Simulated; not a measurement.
Results of a calculation; reference values are marked as such.
Th V, 86 electrons, occupied as [Rn]. Level of theory: scalar-relativistic Kohn-Sham, B86b exchange with PBE correlation, spin-unpolarised, spherical densities, finite nucleus; Fermi nuclear charge, rms radius 5.7848 fm (a radial shooting solver on a logarithmic mesh with Libxc functionals).

Local quantities along the radius. ELF = 1/(1 + alpha^2) is the electron localisation function; alpha = (tau - tau_W)/tau_unif compares the Pauli kinetic energy density with that of the uniform gas. tau is taken from the large components.

```
   r/bohr * ELF (the largest magnitude, 1, reaches the edge; | marks zero)
0.0007491 |                                                      *
0.0009991 |                                                      *
 0.001343 |                                                      *
 0.001806 |                                                      *
 0.002409 |                                                      *
 0.003239 |                                                      *
 0.004319 |                                                      *
 0.005807 |                                                     *
 0.007808 |                                                    *
  0.01041 |                                              *
    0.014 |                              *
  0.01882 |                  *
  0.02511 |                      *
  0.03376 |                                    *
  0.04538 |                                       *
  0.06053 |                            *
  0.08138 |                   *
   0.1085 |                                 *
   0.1459 |                                    *
   0.1962 |                 *
   0.2617 |                            *
   0.3518 |                                      *
    0.473 |                     *
   0.6309 |                       *
   0.8482 |                                   *
     1.14 |                    *
    1.521 |                             *
    2.045 |                                         *
    2.727 |                             *
    3.667 |  *
     4.93 *
```

On this mesh the ELF has minima near r = 0.019, 0.081, 0.20, 0.55, 1.1 bohr, which separate the shells, and maxima near 0.045 (0.74), 0.13 (0.70), 0.35 (0.71), 0.85 (0.65), 2.0 (0.77).

Timing: the run behind this needed 0.15 s (wall time) on one thread of AMD EPYC 7R43. The host was shared, so the time is rough.
